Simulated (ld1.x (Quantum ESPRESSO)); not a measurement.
## Scattering properties, PAW potential for Am (Z = 95)

Am, PAW, made with ld1.x (Quantum ESPRESSO) 7.5 (BP86, scalar-relativistic). Core [Xe] 4f14 5d10 6s2, reference 5f7 6p6 6d0 7s0 7p0 (charge +2). Waves: 7s (bound, empty): rcut 2.35, rcutus 3.30 bohr; 7s channel at -0.05 Ry: rcut 2.35, rcutus 3.30 bohr; 6p (bound): rcut 2.25, rcutus 2.65 bohr; 7p (bound, empty): rcut 2.25, rcutus 2.65 bohr; 6d (bound, empty): rcut 3.15, rcutus 4.20 bohr; 6d channel at 3.3 Ry: rcut 3.15, rcutus 4.20 bohr; 5f (bound): rcut 0.85, rcutus 1.15 bohr; 5f channel at 3.95 Ry: rcut 0.85, rcutus 1.15 bohr. Local part: all-electron potential smoothed inside 2.15 bohr (lloc = -1). Core correction: Bessel-smoothed model core inside 1.05 bohr. Augmentation charge: PSQ, inside the norm-conserving radii.

The phase is arctan(r·u′/u) with u = r·R(r), unwrapped; energies in Ry, scanned from -5 to 5 Ry. A pole is an energy at which the radial function vanishes at the test radius. The pseudo phase is shifted by a multiple of π to meet the all-electron one at the reference energy, and phase errors are pseudo minus all-electron; the curves can meet again beyond the range given. Levels narrower than the energy grid can be missing from the lists of poles. Where the grid stepped over a known ghost or core level, its pole and its step of π were put in at the level’s energy. n/a: not evaluated, since a narrow level or a reset projector energy made the automatic matching unsafe.

```json
{"channel": "s", "radius (bohr)": "4.55", "reference energy (Ry)": "-1.07", "poles, all-electron": "-4.75, -0.78, 2.06", "poles, pseudo": "-0.78, 1.98, 3.93", "unbroken range about the reference energy with phases within 0.05 rad": "-4.7 to 2.7", "phase error 1 Ry above the reference energy (rad)": "+0.000"}
{"channel": "d", "radius (bohr)": "4.55", "reference energy (Ry)": "-0.97", "poles, all-electron": "-0.86, 1.30, 4.77", "poles, pseudo": "-0.87, 0.72, 4.39", "unbroken range about the reference energy with phases within 0.05 rad": "-1.0 to -0.8", "phase error 1 Ry above the reference energy (rad)": "-1.813"}
{"channel": "f", "radius (bohr)": "4.55", "reference energy (Ry)": "-1.19", "poles, all-electron": "0.69, 3.30", "poles, pseudo": "0.69, 3.30", "unbroken range about the reference energy with phases within 0.05 rad": "n/a", "phase error 1 Ry above the reference energy (rad)": "n/a"}
```

Note: ghost state, extra bound levels that the all-electron valence spectrum of the same l lacks: s at -88.3 eV (p not tested). A true bound ghost makes a file unfit for plane-wave use. Its overlap operator is not positive definite in a basis up to 400 Ry (lowest eigenvalue p -0.02), so the file is unfit for use: the generalised eigenproblem breaks down once the basis is large enough, and its test numbers describe a broken file.

Phases in the f channel:

| E (Ry) | all-electron | pseudo |
| --- | --- | --- |
| -5.00 | 1.469 | 1.469 |
| -4.74 | 1.466 | 1.466 |
| -4.48 | 1.462 | 1.462 |
| -4.22 | 1.459 | 1.459 |
| -3.96 | 1.455 | 1.455 |
| -3.70 | 1.450 | 1.450 |
| -3.44 | 1.445 | 1.445 |
| -3.18 | 1.440 | 1.440 |
| -2.92 | 1.433 | 1.433 |
| -2.66 | 1.425 | 1.425 |
| -2.40 | 1.416 | 1.416 |
| -2.14 | 1.405 | 1.405 |
| -1.88 | 1.391 | 1.391 |
| -1.62 | 1.372 | 1.372 |
| -1.36 | 1.341 | 1.341 |
| -1.10 | -1.794 | -1.794 |
| -0.84 | -1.864 | -1.864 |
| -0.58 | -1.965 | -1.965 |
| -0.32 | -2.229 | -2.228 |
| -0.06 | -3.398 | -3.396 |
| 0.20 | -4.386 | -4.385 |
| 0.46 | -4.618 | -4.617 |
| 0.72 | -4.723 | -4.723 |
| 0.98 | -4.801 | -4.800 |
| 1.24 | -4.889 | -4.888 |
| 1.50 | -5.051 | -5.050 |
| 1.76 | -5.684 | -5.678 |
| 2.02 | -7.262 | -7.259 |
| 2.28 | -7.615 | -7.614 |
| 2.54 | -7.727 | -7.727 |
| 2.80 | -7.786 | -7.786 |
| 3.06 | -7.825 | -7.825 |
| 3.32 | -7.856 | -7.856 |
| 3.58 | -7.884 | -7.884 |
| 3.84 | -7.914 | -7.914 |
| 4.10 | -7.950 | -7.950 |
| 4.36 | -8.003 | -8.003 |
| 4.62 | -8.105 | -8.105 |
| 4.88 | -8.436 | -8.434 |

The phases are scanned on a grid, which can step over a narrow ghost, so a range of agreement may be shorter than given.

Timing: the calculation behind this took 1.4 s of wall time on one thread (processor not recorded).
